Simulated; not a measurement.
All-electron atom: the titanium ion Ti+ in [Ar] 3d1.5 4s1.5 (fractional occupations, a model configuration).

Calculated with a radial shooting solver on a logarithmic mesh with Libxc functionals: non-relativistic Kohn-Sham, BP86, spin-polarised, spherical densities, point nucleus; open shells are filled with parallel spins first.

Energy parts (hartree):
part                       energy
total                  -849.13448
kinetic                 848.37537
electron-nucleus      -2003.41730
Hartree                 347.66333
exchange-correlation    -41.75589

Orbitals (lengths in bohr, moments of r in powers of bohr; r(max) is where P^2 peaks; r(90%) holds 90 % of the orbital's charge):
orbital	occ.	eigenvalue (hartree)	<r^4>	r(max)	<r^2>	r(90%)
1s up	1	-178.1863	0.0001117	0.04612	0.006606	0.125
1s down	1	-178.1858	0.0001117	0.04612	0.006606	0.125
2s up	1	-19.91294	0.02834	0.2713	0.1269	0.509
2s down	1	-19.89514	0.02824	0.2712	0.1267	0.508
2p up	3	-16.69409	0.02244	0.2205	0.1044	0.478
2p down	3	-16.68032	0.02234	0.2205	0.1042	0.478
3s up	1	-2.66445	2.225	0.8733	1.173	1.51
3s down	1	-2.61082	2.227	0.8734	1.174	1.51
3p up	3	-1.81460	3.260	0.9003	1.368	1.66
3p down	3	-1.76115	3.271	0.9003	1.369	1.66
3d up	1.5	-0.52972	16.27	0.9528	2.589	2.43
3d down	0	-0.47757	17.95	0.9545	2.678	2.48
4s up	1	-0.42712	173.0	2.677	10.63	4.49
4s down	0.5	-0.39305	196.1	2.729	11.25	4.64
4p up	0	-0.27896	370.0	3.186	15.36	5.43
4p down	0	-0.25318	445.4	3.293	16.74	5.69

The highest occupied level is 4s down at -10.695 eV. The configuration is held as typed, so some empty levels lie below it. Spin moment in Bohr magnetons: 2. The electron density at the nucleus is 7148 e/bohr^3. Virial ratio -V/T = 2.00089.

Time and hardware: the calculation behind this needed 0.15 s on one thread (processor not recorded).
